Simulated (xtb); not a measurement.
C2H2N3, doublet, at a GFN2-xTB geometry, atoms displaced at random by about 0.06 Å a coordinate; GFN2-xTB (xtb).

Starting point, a job that works:

xtb was given this input:
```
$ xtb mol.xyz --gfn 2 --chrg 0 --uhf 1 --opt --json

# file mol.xyz
7

C     -0.59512665    -0.84628954    -0.42307164
N      0.74330162    -0.78139660    -0.51768581
C      1.04785909     0.30449468     0.17284756
N     -0.03543012     0.92376167     0.52978138
N     -1.00429691     0.22391305     0.12293311
H      2.05104910     0.67394645     0.37653181
H     -1.97899176     0.50362591     0.36856961
```

It converges to -13.94271 Eh.

Edit:
```diff
-$ xtb mol.xyz --gfn 2 --chrg 0 --uhf 1 --opt --json
+$ xtb mol.xyz --gfn 3 --chrg 0 --uhf 1 --opt --json
```

Task: Predict the outcome of the edited job.

Result: --gfn 3 names no method. The program accepts it and gives the same energy as the correct input, -13.94271 Eh, so here the slip does no harm.

Edit:
```diff
-$ xtb mol.xyz --gfn 2 --chrg 0 --uhf 1 --opt --json
+$ xtb mol.xyz --gfn 2 --chrg 0 --uhf 1 --opt --optimise --json
```

Task: Predict the outcome of the edited job.

Result: An option is misspelt. The program ignores the option; the run is otherwise unchanged.

Edit:
```diff
-$ xtb mol.xyz --gfn 2 --chrg 0 --uhf 1 --opt --json
+$ xtb mol.xyz --gfn 2 --chrg 0 --uhf 1 --opt --alpb chl3 --json
```

Task: Predict the outcome of the edited job.

Result: The solvent name is misspelt. The program stops before any SCF cycle: `-1- solv_model_loadInternalParam: solvent: 'chl3' is not parametrized`.
